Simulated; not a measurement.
Dispersion coefficients C6 (hartree bohr^6) between ground-configuration atoms and ions, from the Casimir-Polder integral (3/pi) of alpha_A(iw) alpha_B(iw). Calculated with a radial shooting solver on a logarithmic mesh with Libxc functionals: scalar-relativistic Kohn-Sham, exchange-only LDA, spin-polarised, spherical densities, finite nucleus; Fermi nuclear charge, rms radius of each element as measured or else 0.836 A^(1/3) + 0.57 fm. Response by self-consistent Sternheimer equations with the Hartree and adiabatic exchange-only LDA kernel, the relativistic mass of each level held fixed and spin-orbit coupling left out. For heavy and open-shell atoms this level of theory can miss by tens of per cent.

C6,Hg,Tl+,Pb2+,Bi3+,At5+,Rn6+,Fr7+,Ra8+
Hg,355.7,,,,,,,
Tl+,237.3,162.4,,,,,,
Pb2+,175.1,121.9,92.46,,,,,
Bi3+,136.2,95.97,73.44,58.72,,,,
At5+,90.29,64.78,50.21,40.55,28.44,,,
Rn6+,75.75,54.73,42.64,34.57,24.40,20.98,,
Fr7+,64.44,46.85,36.66,29.83,21.17,18.25,15.91,
Ra8+,55.45,40.53,31.85,26.00,18.54,16.02,13.99,12.32

Static polarisabilities (bohr^3): Hg ([Hg]) 36.20, Tl+ ([Hg]) 20.01, Pb2+ ([Hg]) 13.24, Bi3+ ([Hg]) 9.536, At5+ ([Hg]) 5.682, Rn6+ ([Hg]) 4.580, Fr7+ ([Hg]) 3.764, Ra8+ ([Hg]) 3.142. The combination rule 2 Ca Cb / ((alpha_b/alpha_a) Ca + (alpha_a/alpha_b) Cb) gives 235.6 for Tl+-Hg, against 237.3 from the integral.

Run times: 8 timed runs behind this needed 1.2 to 1.5 s of wall time each (median 1.3 s), on one thread (processor not recorded).
